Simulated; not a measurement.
Reactions of BClH6Si2 (`[SiH3]B[SiH2]Cl`).

Gas-phase electronic energies from the program, PBE0-D4/def2-TZVP geometries. CCSD(T)/CBS adds triple-zeta CCSD(T) − MP2 to the extrapolated MP2 energy (def2 sets, frozen cores). This one scheme is used for every species. DFT in def2-TZVPP. B3LYP here is the variant with VWN-RPA as its local correlation; programs differ in this. For Br, Ga, Ge, Se outer-core shells are correlated without core-valence functions, which leaves a few kJ/mol of doubt a bond. Scalar relativity is left out up to krypton. Each species was taken in one conformer, which may not be the lowest.

```
                                                                                   reaction  CCSD(T)/CBS(def2) (kJ/mol)
          `[SiH3]B[SiH2]Cl` + `F[CH]1[O][GeH2]1` → `F[C@@H]1[O][Ge@H]1[SiH3]` + `B[SiH2]Cl`                         -37
                           `[SiH3]B[SiH2]Cl` + `N[SiH2]S` → `B[SiH2]Cl` + `N[SiH]([SiH3])S`                           ?
                `[SiH3]B[SiH2]Cl` + `[CH3][GaH][CH2]F` → `F[CH2][GaH][SiH2]Cl` + `CB[SiH3]`                         -35
`[SiH3]B[SiH2]Cl` + `[CH3][Al]([SiH3])[Br]` → `[SiH3]B[SiH2][SiH3]` + `[CH3][Al]([Cl])[Br]`                         -79
                                      `[SiH3]B[SiH2]Cl` + `CCS` → `CCS[SiH3]` + `B[SiH2]Cl`                           ?
                              `[SiH3]B[SiH2]Cl` + `BOC(N)S` → `BOB[SiH3]` + `NC(S)[SiH2]Cl`                        -163
                     `[SiH3]B[SiH2]Cl` + `C[O][Zn][OH]` → `C[O][Zn][O][SiH3]` + `B[SiH2]Cl`                        -116
                    `[SiH3]B[SiH2]Cl` + `N[SiH2][SeH]` → `[SiH3]N[SiH2][SeH]` + `B[SiH2]Cl`                           ?
                      `[SiH3]B[SiH2]Cl` + `NC(Cl)=[Se]` → `[SiH3]NC(Cl)=[Se]` + `B[SiH2]Cl`                         -57
            `[SiH3]B[SiH2]Cl` + `O[SiH](O)S[SiH3]` → `O[SiH](O)S[SiH2]Cl` + `[SiH3]B[SiH3]`                          -5
```

(1) Fill in the missing values. (Best estimate.)

Largest T1 diagnostic: 0.017, for `C[O][Zn][OH]`.

Answers

(1) Computed: `[SiH3]B[SiH2]Cl` + `N[SiH2]S` → `B[SiH2]Cl` + `N[SiH]([SiH3])S`: -7.1 kJ/mol; `[SiH3]B[SiH2]Cl` + `CCS` → `CCS[SiH3]` + `B[SiH2]Cl`: -63.5 kJ/mol; `[SiH3]B[SiH2]Cl` + `N[SiH2][SeH]` → `[SiH3]N[SiH2][SeH]` + `B[SiH2]Cl`: -63.1 kJ/mol.

Wall times of runs on species here (6 to 13 atoms): PBE0-D4/def2-TZVPP single point (26 runs), 1.6 to 15 s each on 2 to 4 threads, plus one NVIDIA H100 GPU for one of the runs; PBE0-D4/def2-TZVP relaxation (26 runs), 8 s to 3.3 min each on 2 to 4 threads, plus one NVIDIA H100 GPU for 2 of the runs; CCSD(T)/def2-TZVPP single point (24 runs), 6 s to 6.2 min each on 2 to 4 threads, plus one NVIDIA H100 GPU for 2 of the runs; PBE0-D4/def2-TZVP vibrational analysis (20 runs), 45 s to 6.6 min each on 2 to 4 threads, plus one NVIDIA H100 GPU for 2 of the runs. They ran on various AMD EPYC, Arm Neoverse and Intel Xeon processors (where recorded). Some hosts and some GPUs were shared, and the program was a development build.
